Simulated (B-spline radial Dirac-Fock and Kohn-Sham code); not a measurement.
Pu: L2-M45M45 lines in intermediate coupling

System: atomic plutonium, [Rn] 5f6 7s2.

The run's input, task.json:

```json
{"items": [{
  "Z": 94,
  "q": 0,
  "cfg": [[1, 0, 2], [2, 0, 2], [2, 1, 6], [3, 0, 2], [3, 1, 6], [3, 2, 10], [4, 0, 2], [4, 1, 6], [4, 2, 10], [4, 3, 14], [5, 0, 2], [5, 1, 6], [5, 2, 10], [5, 3, 6], [6, 0, 2], [6, 1, 6], [7, 0, 2]],
  "A": 244,
  "rrms": 5.8948,
  "do": ["binding", "quiet", "double"]
}]}
```

Command: `python xray_run.py task.json out`

Method: Dirac-Fock energy differences between relaxed states, corrected for Breit and QED terms. Computed with an atomic code on a B-spline grid. The two-hole levels come from diagonalising the Coulomb interaction among the jj configurations; intensities are independent-particle Coulomb rates. Kinetic energies are from the vacuum level. Electron correlation is not included. Open outer shells are spectators and are not coupled to the holes.

```
kinetic energy (eV)  J  leading jj holes (weight)  leading LS term (weight)  intensity (%)
            14187.5  0                M4M4 (1.00)                ³P0 (0.55)            1.8
            14218.8  2                M4M4 (1.00)                ³F2 (0.64)           17.6
            14402.2  4                M4M5 (1.00)                ¹G4 (0.83)           67.5
            14403.3  1                M4M5 (1.00)                ³P1 (1.00)            1.0
            14409.2  2                M4M5 (1.00)                ³P2 (0.51)            1.3
            14422.0  3                M4M5 (1.00)                ³F3 (1.00)            8.3
            14576.6  0                M5M5 (1.00)                ¹S0 (0.55)            0.2
            14603.2  2                M5M5 (1.00)                ¹D2 (0.49)            1.6
            14614.4  4                M5M5 (1.00)                ³F4 (0.83)            0.6
```

The strongest line, by its leading LS label ¹G4, lies at 14402.2 eV. The mean weight of the leading component is 1.00 in jj and 0.71 in LS coupling, so jj labels describe these levels better.
